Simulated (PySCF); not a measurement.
A series of related molecules

Level of theory: PySCF 2.14.0, TDDFT BHandHLYP/def2-SVPD circular dichroism and optical rotation, one conformer, gas phase. Geometry: GFN2-xTB.

Each molecule in one low-energy conformer. The parent is C[C@@]1(O)CC[AsH]C1.

The molecule is flexible and this is one conformer; a measurement averages over conformers. The calculation is non-relativistic, which matters for the atoms heavier than Zn.

Task: How does the specific rotation at 589.3 nm (origin-invariant length gauge) change along this series?
- C[C@@]1(O)CC[AsH]C1 (base)
- C[C@]1(O)CC[AsH]C1 (diastereomer)

Result: 
```
           molecule  [α]589 (deg dm⁻¹ (g/mL)⁻¹)  S1 (eV)  R(S1), velocity form (10⁻⁴⁰ esu² cm²)
C[C@@]1(O)CC[AsH]C1                       -33.2     6.18                                   -2.8
 C[C@]1(O)CC[AsH]C1                        -9.3     6.26                                   -6.4
```
The specific rotation at 589.3 nm (origin-invariant length gauge) is lowest for C[C@@]1(O)CC[AsH]C1 and highest for C[C@]1(O)CC[AsH]C1.

Timing: two timed runs behind this (inputs of 18 atoms) took 2 min of wall time each, on one thread of Arm Neoverse V1. The hosts were shared with other jobs, which can slow a run.
